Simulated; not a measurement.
`C[SiH2][SiH](C)F` + H₂Se → `C[SiH](F)[SeH]` + `C[SiH3]` at 500 K and 1 bar (cleavage of the Si–Si bond).

Isolated molecules relaxed with PBE0-D4/def2-TZVP; ΔE leaves out vibrations. CCSD(T)/CBS adds triple-zeta CCSD(T) − MP2 to the extrapolated MP2 energy (def2 sets, frozen cores). This one scheme is used for every species. For Se outer-core shells are correlated without core-valence functions, which leaves a few kJ/mol of doubt a bond. Scalar relativity is left out up to krypton. One conformer a species, not always the lowest.

```
           species  CCSD(T)/CBS energy (Eh)  H − E (kJ/mol)  S (J/(mol·K))
`C[SiH2][SiH](C)F`               -759.55623           328.2          473.6
              H₂Se              -2401.89790            53.1          237.8
  `C[SiH](F)[SeH]`              -2830.74610           192.9          402.7
         `C[SiH3]`               -330.73916           189.7          296.8
```

H − E and S are ideal-gas, rigid-rotor, harmonic terms from PBE0-D4/def2-TZVP, for one conformer and one mirror image of each species. 1 Eh = 2625.50 kJ/mol, R = 8.31446 J/(mol·K).

**Question.** By hand: ΔE, ΔH, ΔS and ΔG.

**Answer.** ΔE = (-2830.74610) + (-330.73916) − (-759.55623) − (-2401.89790) = -0.03113 Eh = -81.7 kJ/mol. Δ(H − E) = 192.9 + 189.7 − 328.2 − 53.1 = 1.3, so ΔH = -80.4 kJ/mol. ΔS = 402.7 + 296.8 − 473.6 − 237.8 = -11.9 J/(mol·K). ΔG = -80.4 − 500 × (-11.9)/1000 = -74.5 kJ/mol.

**Question.** By hand: the equilibrium constant, and the temperature at which ΔG would vanish if ΔH and ΔS stayed fixed.

**Answer.** log₁₀ K = −ΔG/(RT ln 10) = 7.8. ΔG = 0 at ΔH/ΔS = 6756 K, far beyond where these terms or the molecules hold.

The number of gas molecules stays the same, so ΔS is small and ΔH decides. A doubt of 5 kJ/mol in ΔE shifts log₁₀ K by 0.5 here. Other conformers and mirror images would add mixing entropy, several J/(mol·K) or more a flexible species. Modes under 60 cm⁻¹, often nearly free rotors, make the harmonic entropy too high. These are equilibria of isolated gas molecules and say nothing of rates. Largest T1 diagnostic: 0.011 (customary marks: 0.02 for closed shells, 0.045 for open ones).

Wall times of runs on species here (3 to 14 atoms): PBE0-D4/def2-TZVP relaxation (4 runs), 2.9 to 21 s each; PBE0-D4/def2-TZVP vibrational analysis (4 runs), 4.5 s to 1.9 min each. They ran on 2 to 4 threads of various AMD EPYC and Arm Neoverse processors. The hosts were shared, so the times are rough. The program was a development build.
